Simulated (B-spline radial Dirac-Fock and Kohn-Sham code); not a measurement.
## Photoemission from Hs⁴⁺ at 2840 eV, detector at θ = 54.7°, φ = 0°

System: the Hs⁴⁺ ion in the configuration 1s2 2s2 2p6 3s2 3p6 3d10 4s2 4p6 4d10 4f14 5s2 5p6 5d10 5f14 6s2 6p6 6d4 (predicted ground configuration). Model: Dirac-Hartree-Slater photoionisation with a Latter tail; cross sections with all multipoles, angular parameters from the dipole term and its interference with E2. Program: a B-spline atomic structure program. Thresholds are orbital energies of the model. For linearly polarised light dσ/dΩ = σ/(4π) [1 + β P₂(cos θ) + (δ + γ cos²θ) sin θ cos φ], with θ from the polarisation vector and φ the angle between the beam and the projection of the electron momentum on the plane normal to the polarisation. The dipole factor is 1 + βP₂ and the non-dipole term is the rest of the bracket. Open shells are filled statistically over j.

```csv
subshell,threshold (eV),σ (kb),β,γ,δ,dipole factor,non-dipole term,dσ/dΩ (kb/sr)
4s,2647.2,11.7,0.71,1.09,0.029,1.001,+0.320,1.23
4p1/2,2428.3,8.44,0.21,0.53,0.239,1.000,+0.340,0.901
4p3/2,1824.5,57.3,0.82,0.45,0.055,1.001,+0.167,5.32
4d3/2,1478.6,82.8,0.73,0.10,0.025,1.001,+0.047,6.90
4d5/2,1376.8,121,1.13,0.04,0.014,1.001,+0.022,9.87
4f5/2,920.6,119,1.00,0.09,0.076,1.001,+0.086,10.3
4f7/2,890.8,148,1.02,0.11,0.079,1.001,+0.095,12.9
5s,696.7,4.69,1.09,0.96,0.003,1.001,+0.263,0.472
5p1/2,600.3,4.05,1.28,1.00,-0.040,1.001,+0.240,0.400
5p3/2,431.9,17.7,1.23,0.30,-0.009,1.001,+0.075,1.52
5d3/2,289.8,20.1,1.10,0.00,0.002,1.001,0.000,1.60
5d5/2,265.3,28.5,1.39,-0.04,0.004,1.001,-0.006,2.26
5f5/2,99.91,16.9,1.14,0.21,0.074,1.001,+0.118,1.51
5f7/2,95.10,20.8,1.14,0.24,0.076,1.001,+0.126,1.87
6s,156.3,1.20,1.16,0.88,0.001,1.001,+0.241,0.118
6p1/2,123.0,0.951,1.39,0.86,-0.044,1.001,+0.197,0.0907
6p3/2,89.97,3.38,1.29,0.26,-0.014,1.001,+0.059,0.285
6d3/2,51.31,0.992,1.16,-0.01,0.002,1.001,-0.002,0.0789
6d5/2,48.35,1.35,1.42,-0.04,0.004,1.001,-0.006,0.107
```

Values without a named source are computed, but for edge energies of neutral atoms, which are taken from tables.
